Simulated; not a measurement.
```yaml
crystal:
  periodic: [true, true, true]
  atoms:
    - {symbol: C, position_ang: [-0.678839, -1.836027, 1.925217]}
    - {symbol: O, position_ang: [-0.338318, -0.908894, 0.953807]}
    - {symbol: Zr, position_ang: [0.139988, 0.380118, -0.398400]}
    - {symbol: N, position_ang: [1.095427, -0.507660, -1.978735]}
    - {symbol: N, position_ang: [1.396132, 1.818139, 0.344913]}
    - {symbol: N, position_ang: [-1.512703, 1.336446, -1.141649]}
    - {symbol: H, position_ang: [-0.110195, -2.764216, 1.795013]}
    - {symbol: H, position_ang: [-1.746124, -2.081081, 1.873390]}
    - {symbol: H, position_ang: [-0.467906, -1.445893, 2.927784]}
    - {symbol: H, position_ang: [1.946489, -0.167821, -2.404335]}
    - {symbol: H, position_ang: [0.877000, -1.411218, -2.376185]}
    - {symbol: H, position_ang: [2.142455, 1.671209, 1.010879]}
    - {symbol: H, position_ang: [1.284663, 2.812317, 0.203044]}
    - {symbol: H, position_ang: [-1.703394, 1.482132, -2.123162]}
    - {symbol: H, position_ang: [-2.324673, 1.622460, -0.611570]}
basis:
  gaussian: {orbitals: ANO-RCC-VTZP}
hamiltonian: {xc: {name: rPW86-PBE}, dispersion: rvv10}
scf: {lower_state_search: light}
```

```sh
$ dft run in.yaml --threads 4 --pin off --events-out ev --progress --plain --max-ram 11315MiB
```

Output, abridged:

```
Error: YAML parse error: error: line 2 column 3: crystal: missing field `lattice` (a structure is typed as `lattice` and `atoms`, a molecule's as `atoms` in Å alone, or read from a run's directory, `checkpoint`)
 --> <input>:2:3
1 | crystal:
2 |   periodic: [true, true, true]
3 |   atoms:
4 |     - {symbol: C, position_ang: [-0.678839, -1.836027, 1.925217]}
```

In this input the molecule is marked periodic without a cell. The program refused the input.
